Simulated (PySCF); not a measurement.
# Spin states and ions at one geometry of Ra(NC)2

PySCF 2.14.0, RKS PBE, Ra CRENBL with ECP78, N def2-SVP, C def2-SVP; non-relativistic Hamiltonian with scalar-relativistic core potentials where named; density fitting; no spin-orbit coupling; singlets restricted, open shells unrestricted. The geometry is relaxed for charge 0, singlet, vacuum:

```xyz
5

Ra   -0.9517    0.0225    0.0000
N     0.3671   -0.0087    2.2139
C     0.3056   -0.0072    3.4065
N     0.3671   -0.0087   -2.2139
C     0.3056   -0.0072   -3.4065
```

Energies count from the relaxed state; an electron taken off or put on is at rest in vacuum. Charges and spins are Mulliken's.

```
                     state  energy (eV)  spin squared  charge on Ra1 (e)  spin on Ra1 (e)  dipole about the centre of mass (D)
 charge 0, singlet, vacuum         0.00          0.00               1.13             0.00                                 8.19
 charge 0, triplet, vacuum         3.58          2.00               0.56             1.02                                 0.74
charge +1, doublet, vacuum         8.35          0.76               1.48             0.02                                 4.35
```

Q: What does the state charge -1, doublet, vacuum give?

A: energy (eV) -1.35, spin squared 0.75, charge on Ra1 (e) 0.21, spin on Ra1 (e) 0.99, dipole about the centre of mass (D) 1.96.

With an electron taken off (doublet) the charges change, summed by element, by Ra +0.35 e, N +0.13 e, C +0.52 e. The vertical ionisation energy is 8.35 eV, against −ε(HOMO) = 5.73 eV of the relaxed state. The level lies 2.6 eV too high, as is usual for semilocal functionals and global hybrids, which keep a self-interaction error.

With an electron put on (doublet) the charges change, summed by element, by Ra -0.92 e, N +0.03 e, C -0.12 e. The vertical electron affinity is 1.35 eV, against −ε(LUMO) = 2.95 eV of the relaxed state. The basis has no diffuse functions, which an added electron needs. The added electron's level lies above zero.

Open shells may have lower solutions than those found. Hard to converge, so the more doubtful: charge 0, triplet, vacuum; charge +1, doublet, vacuum.

A rough frequency check found unstable modes, so the relaxed geometry is probably a saddle point.

Timing: 6 timed runs behind this (inputs of 5 atoms) took 1.7 to 28 s of wall time each (median 23 s), on 2 threads of Arm Neoverse V1. The hosts were shared with other jobs.
